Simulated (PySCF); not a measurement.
Level of theory: PBE-D3(BJ)/def2-TZVP // BP86-D3(BJ)/def2-SVP (PySCF 2.14.0). All species are isolated molecules in the gas phase. One relaxed conformer stands for a flexible species; it need not be the lowest. 

Reference species: [Zr(formamidinato)(Cl)3] (neutral, multiplicity 1).

```yaml
HOMO: -6.58 eV
coordination_number: 6
LUMO: -3.10 eV
```

After one change: the HOMO rises by 0.63 eV; the coordination number is nearly the same; the LUMO rises by 0.49 eV.

Q: Name the change that produced these shifts. The new species is one of these.
(A) [Zr(formamidinato)(Br)3]
(B) [Zr(formamidinato)(H)3]
(C) [Zr(formamidinato)(NH2)3]
(D) [Zr(formamidinato)(F)3]

A: B, [Zr(formamidinato)(H)3]
